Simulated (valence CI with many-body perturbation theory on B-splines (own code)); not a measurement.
Missing levels of At64+

Calculated by valence CI with perturbative core correlation (CI+MBPT): three valence electrons over a frozen Dirac-Fock core [Ar], a basis of 7 s, 7 p, 8 d, 6 f, 4 g, 1 h functions for each j, with the one-electron correlation potential Σ1 (screened to all orders), the two-electron term Σ2, the three-electron term Σ3, Breit, model QED; selected single and double excitations, second order for the rest, scaled by the run's own slope (own B-spline code, finite nucleus).

The last digits are not significant, and no measured levels were compared; by estimate large intervals hold to a few tenths of a per cent, small ones and those within an open d or f shell to about a per cent. Excitations out of the core, of the other parity, are not computed and may begin above about 280 eV (a cautious bound); beyond it only levels of the ground parity were kept, without lifetimes. Only levels of the ground parity were solved; by the run's estimate the other parity begins above the list, which can be wrong where configurations are misplaced.

| Level | E (cm⁻¹) |
| --- | --- |
| (3d3/2^3) J=3/2 | 0 |
| (3d3/2^2 3d5/2) J=5/2 [a] | 1066000 |
| (3d3/2^2 3d5/2) J=3/2 | 1124100 |
| (3d3/2^2 3d5/2) J=9/2 | ? |
| (3d3/2^2 3d5/2) J=7/2 | 1163000 |
| (3d3/2^2 3d5/2) J=1/2 | 1176400 |
| (3d3/2^2 3d5/2) J=5/2 [b] | 1413900 |
| (3d3/2 3d5/2^2) J=7/2 [a] | 2211600 |
| (3d3/2 3d5/2^2) J=9/2 | 2256900 |
| (3d3/2 3d5/2^2) J=3/2 [a] | 2311200 |
| (3d3/2 3d5/2^2) J=1/2 | ? |
| (3d3/2 3d5/2^2) J=11/2 | 2343500 |
| (3d3/2 3d5/2^2) J=5/2 [a] | ? |
| (3d3/2 3d5/2^2) J=7/2 [b] | ? |
| (3d3/2 3d5/2^2) J=5/2 [b] | 2443700 |
| (3d3/2 3d5/2^2) J=3/2 [b] | 2646200 |
| (3d5/2^3) J=9/2 | 3406500 |
| (3d5/2^3) J=3/2 | ? |
| (3d5/2^3) J=5/2 | ? |

Levels are named by their leading jj configuration (3d3/2^4 stands for four electrons in 3d with j = 3/2), which in mixed levels can hold well under half, so a name can repeat and another be missing. Letters in brackets count levels of one name in rising energy.

**Question.** The levels stand in rising order. What does the calculation give for the missing energies?

**Answer.** (3d3/2^2 3d5/2) J=9/2 1154500; (3d3/2 3d5/2^2) J=1/2 2339600; (3d3/2 3d5/2^2) J=5/2 [a] 2347200; (3d3/2 3d5/2^2) J=7/2 [b] 2436900; (3d5/2^3) J=3/2 3542300; (3d5/2^3) J=5/2 3638500.

Run time: the calculation behind this needed 13 s of wall time on one thread of Intel Xeon at 2.3 GHz. The host was shared with other jobs.
